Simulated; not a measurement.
System: C₂H₇GeO, charge -1, multiplicity 1. It need not be the lowest isomer of its formula. Whether it binds its extra electron was not tested at this geometry. 
Coordinates optimised at B3LYP-D3(BJ)/def2-TZVP:
SMILES: [O](CC)[GeH2-]
```xyz
11

C     -2.8688    -0.3863     0.3970
C     -1.3842    -0.2547     0.7371
O     -0.6477    -0.0243    -0.4133
Ge     1.2517     0.1816    -0.2774
H     -3.2277     0.5281    -0.0832
H     -3.0234    -1.2135    -0.3012
H     -3.4708    -0.5694     1.2950
H     -1.0497    -1.1733     1.2546
H     -1.2533     0.5619     1.4718
H      1.4698    -1.0996     0.7263
H      1.2005     1.1952     1.0136
```
Charge -1, spin multiplicity 1.

Basis-set convergence of Hartree-Fock and MP2 correlation energies (hartree) with the program. Correlated levels leave the core frozen unless marked. No spin-orbit coupling. The frozen core is the preceding noble-gas configuration, with the filled d and f shells of earlier blocks. Non-relativistic. This anion needs diffuse functions, which these sets lack.

```
basis    functions        E(HF)  E(corr, MP2)
-------  ---------  -----------  ------------
cc-pVDZ        104  -2230.00629      -0.58133
cc-pVTZ        231  -2230.13173      -0.72775
cc-pVQZ        443          ___           ___
```

Question: Fill in the missing entries.

Answer: 
- cc-pVQZ, E(HF): -2230.14859
- cc-pVQZ, E(corr, MP2): -0.77887
